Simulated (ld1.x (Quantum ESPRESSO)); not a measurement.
# LDA (PZ) TM dataset for Ra, scalar-relativistic all-electron reference.

| Item | Value |
| --- | --- |
| Element | radium |
| Generator | ld1.x (Quantum ESPRESSO) 7.5 |
| Type | norm-conserving Troullier–Martins (Kleinman–Bylander form) |
| Functional | LDA (PZ) |
| Relativity | scalar-relativistic |
| Frozen core | [Xe] 4f14 5d10 |
| Valence charge | 10 |
| Reference configuration | 6s2 6p6 6d0 7s2 7p0 |
| Partial waves | 6s (bound): rc 2.90 bohr; 6d (bound, empty): rc 1.30 bohr; 6p (bound): rc 2.50 bohr |
| Local potential | the p channel |
| Core correction | a·sin(br)/r model core inside 0.90 bohr |

Occupied shells without a wave of their own: 7s. They enter only through the test configuration that unscreens the potential, and ld1.x also counts them in the model core charge.

* Cutoffs needed: 18 Ry and 35 Ry (the cutoffs (Ry, on a coarse ladder) from which the occupation-weighted sum of valence levels, in a spherical-Bessel basis at the reference potential, stays within 10 and 1 mRy of its value at 400 Ry)
* Ghost test: ghost state, extra bound levels that the all-electron valence spectrum of the same l lacks: d at -3.5 eV; a true bound ghost makes a file unfit for plane-wave use (spherical-Bessel basis up to 400 Ry, 20 bohr box)
* Configuration tests: 4 of 9 tests not solved or not reliable; not counted: 6s2 6p6 6d0.5 7s1.5 7p0 (pseudo-atom not self-consistent, printed error +30.7 eV); 6s2 6p6 6d0 7s0 7p2 (solver errors, printed error -9.4 eV); 6s2 6p6 6d1 7s1 7p0 (solver errors, printed error -8.9 eV); 1 more

Note: ghost state, extra bound levels that the all-electron valence spectrum of the same l lacks: d at -3.5 eV. A true bound ghost makes a file unfit for plane-wave use. The potential misses its own reference levels by up to 0.6 eV. ld1.x takes every shell without a wave as core, so the model core holds the 7s electrons as well and exchange and correlation see them twice. This cancels in the reference configuration, but the file is broken for other ones, and its errors say nothing about a proper core correction.

Cost: the calculation behind this took 4.6 s (wall time) on one thread (processor not recorded).
